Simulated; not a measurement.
Results of a calculation; reference values are marked as such.
All-electron atom: W4+ in [Xe] 4f14 5d2 (the NIST ground configuration). Level of theory: Dirac Kohn-Sham, RPBE, spin-unpolarised, spherical densities, finite nucleus; open shells fill j = l - 1/2 first; Fermi nuclear charge, rms radius 5.3658 fm (a radial shooting solver on a logarithmic mesh with Libxc functionals).

Normalised radial functions P(r) = r R(r) (large component), r in bohr:

r	5s1/2	5d3/2	6s1/2
0.00123	0.0760	0.0000	0.0322
0.001654	0.0940	0.0000	0.0398
0.002224	0.1147	0.0001	0.0486
0.00299	0.1374	0.0002	0.0582
0.004019	0.1602	0.0003	0.0678
0.005404	0.1799	0.0007	0.0762
0.007265	0.1906	0.0015	0.0807
0.009768	0.1840	0.0030	0.0779
0.01313	0.1494	0.0063	0.0632
0.0178	0.0745	0.0132	0.0315
0.02393	-0.0388	0.0263	-0.0165
0.03217	-0.1739	0.0501	-0.0737
0.04326	-0.2804	0.0900	-0.1187
0.05816	-0.2792	0.1484	-0.1179
0.07819	-0.1053	0.2164	-0.0439
0.1051	0.2002	0.2627	0.0856
0.1413	0.4219	0.2316	0.1783
0.19	0.2799	0.0744	0.1151
0.2555	-0.2284	-0.1800	-0.1021
0.3435	-0.6194	-0.3804	-0.2593
0.4618	-0.3530	-0.3366	-0.1232
0.6209	0.4485	-0.0036	0.2259
0.8347	1.0787	0.4540	0.4135
1.122	1.0762	0.7931	0.1763
1.509	0.6373	0.8538	-0.3429
2.029	0.2268	0.6519	-0.7220
2.727	0.0451	0.3556	-0.6945
3.667	0.0043	0.1262	-0.3764
4.93	0.0002	0.0244	-0.1056
6.628	0.0000	0.0021	-0.0135

5s1/2: eigenvalue -121.57 eV, 4 radial nodes at r = 0.0218, 0.0872, 0.227, 0.532 bohr, <r> = 1.06 bohr, 90 % of the charge inside 1.52 bohr. 5d3/2: eigenvalue -43.863 eV, 2 radial nodes at r = 0.209, 0.622 bohr, <r> = 1.65 bohr, 90 % of the charge inside 2.47 bohr. 6s1/2 (empty): eigenvalue -38.067 eV, 5 radial nodes at r = 0.0218, 0.0871, 0.225, 0.516, 1.25 bohr, <r> = 2.48 bohr, 90 % of the charge inside 3.50 bohr.

Timing: the run behind this took 0.15 s of wall time on one thread (processor not recorded).
